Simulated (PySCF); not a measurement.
Intended: C2H6Cl2Si (SMILES C[Si](C)(Cl)Cl), singlet, at a GFN2-xTB geometry, PBE/3-21G run with PySCF.

PySCF was given this input:
```python
from pyscf import gto, scf, dft

mol = gto.Mole()
mol.atom = '''
C     1.39412504   -1.53470091   -0.23312337
Si   -0.02280346   -0.29923318    0.05226009
C    -1.59822436   -1.14354604    0.70087042
Cl    0.58008648    1.10144890    1.39720879
Cl   -0,44748036    0.63864468   -1.70111043
H     1.11693539   -2.29088516   -0.96147875
H     2.28529446   -1.03451143   -0.60339701
H     1.66362802   -2.04466112    0.68690871
H    -2.39633076   -0.42253728    0.85786579
H    -1.96333966   -1.88823681   -0.00004098
H    -1.41664703   -1.64201277    1.64834648
'''
mol.basis = '3-21g'
mol.charge = 0
mol.spin = 0
mol.verbose = 5
mol.build()

mf = dft.RKS(mol)
mf.xc = 'pbe'
mf.kernel()
```

Output, abridged:

```
 -9.96394782e+00 -9.23565270e+00 -8.87820450e+00 -7.07056678e+00
 -7.06256137e+00 -7.05954740e+00 -6.71599283e+00 -6.70756734e+00
 -6.70697521e+00 -5.22845289e+00 -3.64366458e+00 -3.64146994e+00
 -3.63714168e+00 -9.09894843e-01 -7.84782487e-01 -7.63338991e-01
 -5.84234917e-01 -5.12146235e-01 -5.09213987e-01 -4.97215454e-01
 -4.92487402e-01 -4.91738885e-01 -4.63260959e-01 -4.49853187e-01
 -4.33287706e-01 -3.99946254e-01 -3.00105302e-01 -1.25122447e-01
 -7.61216550e-02 -7.12855428e-02 -6.66127083e-02 -6.58451053e-02
 -6.25480827e-02  3.82757114e-03  1.54896935e-02  2.41042045e-02
  3.19689358e-02  3.63384423e-02  5.13307962e-02  1.65598497e-01
  1.89051953e-01  2.36785392e-01  2.49865196e-01  4.09466487e-01
  4.19045253e-01  4.29763543e-01  5.34215974e-01  6.06344896e-01
  6.25463068e-01  6.31945251e-01  6.49860677e-01  6.54814817e-01
  7.04949977e-01  7.07664830e-01  7.26370137e-01  7.33653817e-01
  7.34224561e-01  8.56153937e-01  8.64808964e-01  8.86629713e-01
  8.92906081e-01  9.09146722e-01  9.49076566e-01  1.50882346e+00
  1.58173088e+00]
nelec by numeric integration = 65.99999396454608
E1 = -2195.302850254195  E2 = 710.2296919766331  Ecoul = 799.6898645250799  Exc = -89.46017254844676
cycle= 49 E= -1278.17179899759  delta_E= 4.15  |g|= 1.34  |ddm|= 7.83
  HOMO = -0.0832522990434819  LUMO = -0.0742489633489323  gap/eV = 0.24499
  mo_energy =
[-1.00103059e+02 -9.97091146e+01 -6.51746117e+01 -9.97774485e+00
 -9.97515869e+00 -9.25369516e+00 -8.84958380e+00 -7.08882386e+00
 -7.08062043e+00 -7.07756331e+00 -6.68652315e+00 -6.67957008e+00
 -6.67817944e+00 -5.24487109e+00 -3.66021625e+00 -3.65790443e+00
 -3.65345571e+00 -9.25620907e-01 -7.96728045e-01 -7.74858731e-01
 -5.97843224e-01 -5.23836795e-01 -5.20659262e-01 -5.08757474e-01
 -5.03048799e-01 -4.76513671e-01 -4.68873218e-01 -4.62537033e-01
 -4.47385266e-01 -4.13490190e-01 -3.13630311e-01 -1.38758338e-01
 -8.32522990e-02 -7.42489633e-02 -5.31451748e-02 -4.56155982e-02
 -4.38550811e-02 -6.67767983e-03  5.13795794e-03  1.39041442e-02
  2.17542889e-02  2.63733834e-02  4.12353653e-02  1.53133573e-01
  1.76606916e-01  2.24607573e-01  2.37970655e-01  3.97286770e-01
  4.06664299e-01  4.17334130e-01  5.21883401e-01  5.94731447e-01
  6.19903973e-01  6.38509708e-01  6.44010811e-01  6.44862889e-01
  6.94085657e-01  6.96810824e-01  7.46741587e-01  7.52600483e-01
  7.53924890e-01  8.45983644e-01  8.54372517e-01  8.76403346e-01
  8.82462233e-01  8.98855767e-01  9.38685035e-01  1.49748741e+00
  1.57018829e+00]
nelec by numeric integration = 65.99999728458367
E1 = -2200.3180594717596  E2 = 721.7537414833067  Ecoul = 811.1019117579756  Exc = -89.3481702746689
cycle= 50 E= -1271.66295870848  delta_E= 6.51  |g|= 1.76  |ddm|= 10.1
SCF not converged.
SCF energy = -1271.66295870848
```

Find the mistake and give the fix.

A coordinate of atom 5 has a decimal comma. The run doesn't converge: `SCF not converged.`. Mend: use a decimal point.
```diff
 mol.atom = '''
-C     1.39412504   -1.53470091   -0.23312337
-Si   -0.02280346   -0.29923318    0.05226009
-C    -1.59822436   -1.14354604    0.70087042
-Cl    0.58008648    1.10144890    1.39720879
-Cl   -0,44748036    0.63864468   -1.70111043
-H     1.11693539   -2.29088516   -0.96147875
-H     2.28529446   -1.03451143   -0.60339701
-H     1.66362802   -2.04466112    0.68690871
-H    -2.39633076   -0.42253728    0.85786579
-H    -1.96333966   -1.88823681   -0.00004098
-H    -1.41664703   -1.64201277    1.64834648
+    C     1.394125   -1.534701   -0.233123
+    Si   -0.022803   -0.299233    0.052260
+    C    -1.598224   -1.143546    0.700870
+    Cl    0.580086    1.101449    1.397209
+    Cl   -0.447480    0.638645   -1.701110
+    H     1.116935   -2.290885   -0.961479
+    H     2.285294   -1.034511   -0.603397
+    H     1.663628   -2.044661    0.686909
+    H    -2.396331   -0.422537    0.857866
+    H    -1.963340   -1.888237   -0.000041
+    H    -1.416647   -1.642013    1.648346
 '''
```
The mended run converges to -1282.76876 Eh.
